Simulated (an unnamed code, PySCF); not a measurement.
Gas-phase reaction (SMILES): [CH3][Ge]([CH3])([CH3])[C](F)(F)F [trimethyl(trifluoromethyl)germane] + F (HF) → [CH3][Ge]([CH3])([CH3])[F] + FC(F)F [fluoroform]; hydrogen fluoride cleaves one Ge-C bond, a model of a ligand-exchange step.

Each molecule is optimised on its own at B3LYP-D3(BJ)/def2-TZVP (unnamed code), one conformer each, not searched for the lowest. Correlated levels leave the core frozen unless marked. No spin-orbit coupling. Frozen are the shells of the preceding noble gas and the d and f shells that filled before the atom's block. Non-relativistic. CBS(X,Y): correlation extrapolated as X^-3; Hartree-Fock from the larger set. The bracket is a focal-point correction in the basis named. Thermal terms are rigid-rotor harmonic-oscillator values from B3LYP-D3(BJ) frequencies (unnamed code or PySCF) at 298.15 K and 1 atm. 1 Eh = 627.5095 kcal/mol.

```
species                            E, RI-MP2/CBS(aug-cc-pVTZ,aug-cc-pVQZ)+[CCSD(T)-MP2]/aug-cc-pVTZ (unnamed code) (Eh)  E, wB97X-V/def2-TZVPD (unnamed code) (Eh)  H - E (Eh)
---------------------------------  ------------------------------------------------------------------------------  -----------------------------------  ----------
[CH3][Ge]([CH3])([CH3])[C](F)(F)F                                                                     -2532.55883                          -2534.27744     0.13633
F (HF)                                                                                                 -100.39388                           -100.45520     0.01259
[CH3][Ge]([CH3])([CH3])[F]                                                                            -2294.97071                          -2296.48921     0.12154
FC(F)F                                                                                                 -338.02586                           -338.28442     0.02949
```

Question: Work out ΔE and ΔH at 298.15 K at the first level, then ΔH at the second.

Answer: 
1. ΔE = [(-2294.97071) + (-338.02586)] - [(-2532.55883) + (-100.39388)] = -0.04386 Eh = -27.5 kcal/mol at RI-MP2/CBS(aug-cc-pVTZ,aug-cc-pVQZ)+[CCSD(T)-MP2]/aug-cc-pVTZ.
2. The terms H - E add up to 0.00211 Eh, so ΔH = (-0.04386 + (0.00211))×627.5095 = -26.2 kcal/mol.
3. At wB97X-V/def2-TZVPD the same steps give ΔE = -25.7 and ΔH = -24.4 kcal/mol, a shift of +1.8 from the first level.
4. These values are not checked against measurement here, since the tables used lack a sound gas-phase enthalpy of formation for at least one species.
